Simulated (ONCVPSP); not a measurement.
cobalt (Co): ONCV pseudisation with revPBE, scalar-relativistic reference atom.

```json
{"Element": "Co", "Generator": "ONCVPSP 4.0.1", "Type": "optimised norm-conserving Vanderbilt (ONCV)", "Functional": "revPBE", "Relativity": "scalar-relativistic", "Frozen core": "[Ne] 3s2", "Valence charge": "15", "Reference configuration": "3p6 3d7 4s2", "Partial waves": "4s: rc 2.00 bohr, ncon 5, nbas 8, qcut 3.8 1/bohr, 2 projectors, debl 3.7 Ha; 3p: rc 1.10 bohr, ncon 4, nbas 7, qcut 15.7 1/bohr, 2 projectors, debl 0.5 Ha; 3d: rc 1.20 bohr, ncon 4, nbas 8, qcut 14.6 1/bohr, 3 projectors, debl 2.6 Ha; f scattering state at 0.38 Ha: rc 2.00 bohr, ncon 4, nbas 9, qcut 5.7 1/bohr, 2 projectors, debl 0.7 Ha", "Local potential": "polynomial inside 0.80 bohr (lpopt 4, dvloc0 2 Ha)", "Core correction": "Teter function, fcfact 1.75, rcfact 1.15"}
```

In the p channel the program set the typed energies aside and used -2.412, 0.250 Ha.

All-electron outer shells of the reference configuration (revPBE, scalar-relativistic, ld1.x):

```
shell  level (eV)  outermost node (bohr)  outermost maximum (bohr)
   3s     -102.45                   0.31                      0.66
   3p      -65.63                   0.28                      0.68
   3d       -8.15                      –                      0.66
   4s       -5.40                   0.96                      2.32
```

Problem. Estimate the cutoffs (Ha) at which the residual kinetic energy of the hardest occupied pseudo-wave falls to 1 and 0.1 mHa per electron.

Solution. 74 Ha and 85 Ha.

Problem. What does a ghost test show?

Solution. Ghosts flagged at negative energy: s at -13.5 eV; GHOST(+) flagged for f at 115.3 eV. A true bound ghost makes a file unfit for plane-wave use.

Problem. Which valence shell sets the plane-wave cutoff?

Solution. 3d: 74 Ha for 1 mHa per electron, against 54 Ha for 3p.

Its largest configuration-test error is +104 meV (3p6 3d6 4s0). 1 of 4 tests not solved or not reliable.

Cost: the ONCVPSP run behind this took 4.1 s of wall time on one thread (processor not recorded).
